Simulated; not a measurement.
Reactions of C₂H₉NSi₂, SMILES `N[SiH2]C=C[SiH3]`.

Computed with an electronic-structure code on PBE0-D4/def2-TZVP structures; ΔE is electronic, products minus reactants. CCSD(T)/CBS is the MP2 limit (def2-TZVPP, def2-QZVPP) plus CCSD(T) − MP2 in def2-TZVPP, frozen cores. This one scheme is used for every species. Double bonds are as drawn, so ΔE can hold a change between cis and trans. def2 core potentials past Kr. For Ge, Te outer-core shells are correlated without core-valence functions, which leaves a few kJ/mol of doubt a bond. Scalar relativity is left out up to krypton. One conformer a species, not always the lowest.

| reaction | CCSD(T)/CBS(def2) (kcal/mol) |
| --- | --- |
| `N[SiH2]/C=C/[SiH3]` + H–F → `F[SiH2]/C=C/[SiH3]` + NH₃ | -20.1 |
| `N[SiH2]/C=C/[SiH3]` + `OC[SiH2]Cl` → `[SiH3]OC[SiH2]Cl` + `C=C[SiH2]N` | -20.8 |
| `N[SiH2]/C=C/[SiH3]` + `[OH][GeH3]` → `O[SiH2]/C=C/[SiH3]` + `[NH2][GeH3]` | -4.8 |
| `N[SiH2]/C=C/[SiH3]` + `C[Si](C)(F)S` → `C[Si](F)([SiH3])S` + `C/C=C/[SiH2]N` | ? |
| `N[SiH2]/C=C/[SiH3]` + HCl → `[SiH3]/C=C/[SiH2]Cl` + NH₃ | -12.3 |
| `N[SiH2]/C=C/[SiH3]` + `OCO` → `N[SiH2]C(O)O` + `C=C[SiH3]` | 5.1 |
| `N[SiH2]/C=C/[SiH3]` + `BC[SiH](N)Cl` → `N[SiH2]C[SiH](N)Cl` + `B/C=C/[SiH3]` | ? |
| `N[SiH2]/C=C/[SiH3]` + `FC#C[TeH]` → `F[SiH2]/C=C/[SiH3]` + `NC#C[TeH]` | ? |
| `N[SiH2]/C=C/[SiH3]` + `C[SiH](F)CF` → `FC[SiH](F)[SiH3]` + `C/C=C/[SiH2]N` | 10.7 |
| `N[SiH2]/C=C/[SiH3]` → `C=C[SiH2]N` + `[SiH2]` | 56.4 |

Problem. Fill in the missing values. (Estimate.)

Solution. The calculation gave: `N[SiH2]/C=C/[SiH3]` + `C[Si](C)(F)S` → `C[Si](F)([SiH3])S` + `C/C=C/[SiH2]N`: +8.5 kcal/mol; `N[SiH2]/C=C/[SiH3]` + `BC[SiH](N)Cl` → `N[SiH2]C[SiH](N)Cl` + `B/C=C/[SiH3]`: -4.6 kcal/mol; `N[SiH2]/C=C/[SiH3]` + `FC#C[TeH]` → `F[SiH2]/C=C/[SiH3]` + `NC#C[TeH]`: -42.2 kcal/mol.

Largest T1 diagnostic: 0.014, for `[SiH2]`.

Wall times of runs on species here (2 to 14 atoms): CCSD(T)/def2-QZVPP single point (6 runs), 0.75 to 29 s each on 2 to 4 threads, plus one NVIDIA H100 GPU for one of the runs; PBE0-D4/def2-TZVP vibrational analysis (20 runs), 0.9 s to 5.3 min each on 2 to 4 threads. They ran on various AMD EPYC, Arm Neoverse and Intel Xeon processors (where recorded). Some hosts and some GPUs were shared, and the program was a development build.
